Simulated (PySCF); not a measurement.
Atoms are numbered as in `[CH3:1][O:2][SiH2:3][O:4][CH2:5][O:6][SiH3:7]`; H(Xn) means a hydrogen on atom n.

PySCF 2.14.0 with density-fitted response routines calculation with geometry from PBE0-D3(BJ)/def2-SVP and σ from GIAO-B3LYP/pcSseg-1; rapidly exchanging positions averaged, no relativistic terms, one conformer, isolated molecule.

Scale: TMS for ¹³C and ¹H and ²⁹Si; ¹⁷O against H2O (reference shieldings calculated alike).

```csv
atoms,nucleus,count,δ (ppm)
C1,¹³C,1,51.8
H(C5),¹H,2,?
H(Si3),¹H,2,4.69
H(Si7),¹H,3,4.60
O2,¹⁷O,1,30.6
Si7,²⁹Si,1,-46.6
C5,¹³C,1,93.3
H(C1),¹H,3,?
O6,¹⁷O,1,62.3
Si3,²⁹Si,1,?
O4,¹⁷O,1,105.1
```

Estimate the values marked ?.

Answers


- H(C5): 5.35 ppm, hydrogen on an sp3 carbon bearing two oxygens; its carbon carries O, which withdraws density
- H(C1): 3.69 ppm, hydrogen on a methyl carbon bonded to O; its carbon carries O, which withdraws density
- Si3: -30.9 ppm, silicon bonded to 2 O, 2 H

Shifts are as computed. Against solution values, carbons near 30 ppm lie about +2 ppm off and those near 130 ppm about +6 ppm. Of 1309 compounds with measured shifts, 239 miss one by over three times the rms of a fit or turn the order of signals round; such compounds aren't used in these exercises. Experimental scales use liquid or dissolved standards, which lie at an offset from isolated H2O (liquid H2O: subtract about 36 ppm).

Time and hardware: the B3LYP/pcSseg-1 NMR shielding run behind this (17 atoms in its input) took 40 s of wall time on one thread of Arm Neoverse N1, with a peak memory of 0.96 GiB. The host was shared with other jobs, which can slow a run.
